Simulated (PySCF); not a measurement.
Spectrum to structure. The calculation used TDDFT PBE0/def2-SVPD, vertical, gas phase, core orbitals frozen in the response (PySCF). Geometries: PBE0-D3(BJ)/def2-SVP, one conformer each.

```
state  E (eV)       f  main configurations (H = HOMO, L = LUMO)
   S1    4.62  0.0016                                 H→L (91%)
   S2    5.89   0.028                  H-1→L (52%), H-2→L (45%)
   S3    6.24   0.243                  H-2→L (45%), H-1→L (42%)
   S4    6.97   0.023                               H→L+1 (90%)
   S5    7.05  0.0025                  H-3→L (76%), H-4→L (18%)
   S6    7.13  0.0006   H-1→L+1 (33%), H-4→L (25%), H-3→L (14%)
```

Task: Which candidate is it? All have the formula C5H9NO.
A. `C(=O)/C=C/N(C)C`
B. `C=C(CC)C(N)=O`
C. `C/N=C/C1COC1`

Result: B. Its S1 lies at 4.62 eV; the nearest of the others has S1 at 5.06 eV. S1 is HOMO→LUMO (91%). Löwdin shares by element: HOMO oxygen 62%, carbon 18% or more, nitrogen 7%; LUMO carbon 64% or more, oxygen 13% (atoms not listed hold the other 23%). At the same level the other candidates give, for their lowest levels:
- `CN(C)/C=C/C=O`: 3.91 eV (f 0.000); 4.80 eV (f 0.479); 5.50 eV (f 0.028); 6.15 eV (f 0.005); 6.36 eV (f 0.011); T1 3.03 eV; HOMO -6.19, LUMO -0.93 eV
- `C/N=C/C1COC1`: 5.06 eV (f 0.001); 5.91 eV (f 0.000); 6.94 eV (f 0.003); 7.06 eV (f 0.207); 7.27 eV (f 0.020); HOMO -7.42, LUMO -0.42 eV

Shape of the structure used: `[CH2:1]=[C:2]([CH2:3][CH3:4])[C:5]([NH2:6])=[O:7]`: C1–C2–C3–C4 97°, C1–C2–C5–N6 26°, H–N6–C5–C2 16°, H–N6–C5–C2 177°.
Triplets come from the Tamm–Dancoff approximation.

Timing: 3 timed runs behind this (TDDFT PBE0/def2-SVPD; inputs of 16 atoms) took 48 s to 1.8 min of wall time each, on one thread (processor not recorded).
